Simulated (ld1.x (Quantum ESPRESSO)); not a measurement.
# Building the ultrasoft potential for uranium (PBEsol, non-relativistic).

ld1.x (Quantum ESPRESSO) 7.5 input, shortened:

```
&input
   title='U', zed=92., rel=0, dft='PBESOL', iswitch=3,
   config='[Rn] 5f3 6d1 7s2 7p0'
 /
 &inputp
   pseudotype=3, tm=.true., lloc=-1, rcloc=2.80,
   nlcc=.true., new_core_ps=.true., rcore=0.65,
   which_augfun='PSQ', rmatch_augfun=0.90
 /
8
6S  1  0   2.00   0.00  2.15  2.50  0.0
7S  2  0   2.00   0.00  2.15  2.50  0.0
6P  2  1   6.00   0.00  3.35  3.65  0.0
7P  3  1   0.00   0.00  3.35  3.65  0.0
6D  3  2   1.00   0.00  3.10  3.65  0.0
6D  3  2   0.00   4.40  3.10  3.65  0.0
5F  4  3   3.00   0.00  0.95  1.30  0.0
5F  4  3   0.00  -0.30  0.95  1.30  0.0
 &test
   configts(1)='5f3 6s2 6p6 6d1 7s2 7p0'
 /
```

All-electron outer shells of the reference configuration (PBEsol, non-relativistic, ld1.x):

```tsv
shell	level (eV)	outermost node (bohr)	outermost maximum (bohr)
5p	-191.01	0.43	0.74
5d	-105.16	0.43	0.80
6s	-35.97	0.88	1.53
6p	-22.30	0.93	1.70
5f	-9.85	0.43	0.99
6d	-3.78	1.06	2.29
7s	-3.46	2.01	4.07
7p	-1.42	2.31	5.09
```

Is the overlap operator S = 1 + Σ q|β⟩⟨β| positive definite (Bessel basis up to 400 Ry)?

No: its lowest eigenvalue is -14.562, in the s channel, so the generalised eigenproblem breaks down once the basis is large enough.

Test run stopped at test 1 of 7 (negative rho).

The ghost test of this file was not conclusive. Its overlap operator is not positive definite in a basis up to 400 Ry (lowest eigenvalue s -14.56, p -0.34), so the file is unfit for use: the generalised eigenproblem breaks down once the basis is large enough, and its test numbers describe a broken file.

Cost: the calculation behind this took 1.6 s (wall time) on one thread (processor not recorded).
